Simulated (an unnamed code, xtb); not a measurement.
# Isomers of C8H14 in order of energy

8 gas-phase structures of C8H14, from a drawn sample of its isomers (lower ones may exist). Each was relaxed with GFN2-xTB; where two conformers were screened, the lower at r2SCAN-D4/def2-SVP//GFN2-xTB is listed:

A. `C=CCC1CCCC1`, a singlet
B. `CCC1=C[C@H](C)CC1`, a singlet
C. `C/C=C\[C@@H]1CC[C@@H]1C`, a singlet
D. `C[C@@H]1CC=CCCC1`, a singlet
E. `CC1CCC=CCC1`, a singlet
F. `C[C@@H]1CC=C[C@H](C)C1`, a singlet
G. `C=C1CCC(C)(C)C1`, a singlet
H. `CC[C@@H]1C[C@H]2CC[C@@H]12`, a singlet

Problem. Which do you expect lowest at r2SCAN-D4/def2-SVP//GFN2-xTB, and how would the others follow?

Solution. Calculated order at r2SCAN-D4/def2-SVP//GFN2-xTB: F (0.0), B (3.9), G (4.8), D (5.8), E (6.4), A (11.3), C (28.1), H (31.8) kcal/mol. Less than 1 kcal/mol parts B and G; G and D; D and E, so the order within those pairs means little.

Energies above the lowest of each column, in kcal/mol; the last columns are at r2SCAN-D4/def2-SVP geometries and were run for some of them only (a dash: not run or not comparable):

```json
{"structure": "F", "GFN2-xTB": "0.0", "HF/STO-3G": "0.0", "r2SCAN-D4/def2-SVP//GFN2-xTB": "0.0", "r2SCAN-D4/def2-SVP": "0.0", "PBE0-D4/def2-TZVP": "0.0"}
{"structure": "B", "GFN2-xTB": "1.3", "HF/STO-3G": "1.2", "r2SCAN-D4/def2-SVP//GFN2-xTB": "3.9", "r2SCAN-D4/def2-SVP": "3.8", "PBE0-D4/def2-TZVP": "2.8"}
{"structure": "G", "GFN2-xTB": "0.1", "HF/STO-3G": "3.9", "r2SCAN-D4/def2-SVP//GFN2-xTB": "4.8", "r2SCAN-D4/def2-SVP": "4.6", "PBE0-D4/def2-TZVP": "4.2"}
{"structure": "D", "GFN2-xTB": "4.9", "HF/STO-3G": "5.8", "r2SCAN-D4/def2-SVP//GFN2-xTB": "5.8", "r2SCAN-D4/def2-SVP": "5.4", "PBE0-D4/def2-TZVP": "5.7"}
{"structure": "E", "GFN2-xTB": "6.4", "HF/STO-3G": "7.4", "r2SCAN-D4/def2-SVP//GFN2-xTB": "6.4", "r2SCAN-D4/def2-SVP": "6.3", "PBE0-D4/def2-TZVP": "6.7"}
{"structure": "A", "GFN2-xTB": "8.3", "HF/STO-3G": "8.4", "r2SCAN-D4/def2-SVP//GFN2-xTB": "11.3", "r2SCAN-D4/def2-SVP": "11.2", "PBE0-D4/def2-TZVP": "10.0"}
{"structure": "C", "GFN2-xTB": "20.2", "HF/STO-3G": "30.2", "r2SCAN-D4/def2-SVP//GFN2-xTB": "28.1", "r2SCAN-D4/def2-SVP": "–", "PBE0-D4/def2-TZVP": "–"}
{"structure": "H", "GFN2-xTB": "10.6", "HF/STO-3G": "10.5", "r2SCAN-D4/def2-SVP//GFN2-xTB": "31.8", "r2SCAN-D4/def2-SVP": "–", "PBE0-D4/def2-TZVP": "–"}
```

Every level run on F puts it lowest or level with the lowest. Some further structures that were screened fall inside this span and aren't listed. Flexible structures stand in one conformer each, not always the lowest. A keeps a small imaginary mode. Frequencies (GFN2-xTB) were run for A, B, D, E, F, G alone.

Over these structures GFN2-xTB departs from r2SCAN-D4/def2-SVP//GFN2-xTB by 4.8 kcal/mol on average once a common shift is removed. The r2SCAN-D4/def2-SVP//GFN2-xTB energy: about 5.4 s on a shared host (unnamed code, xtb 6.7.1).

Hardware used for the timed runs behind this: 2 threads of AMD EPYC 7R43 (Zen 3). The machines were shared with other jobs. The unnamed code was a development build.
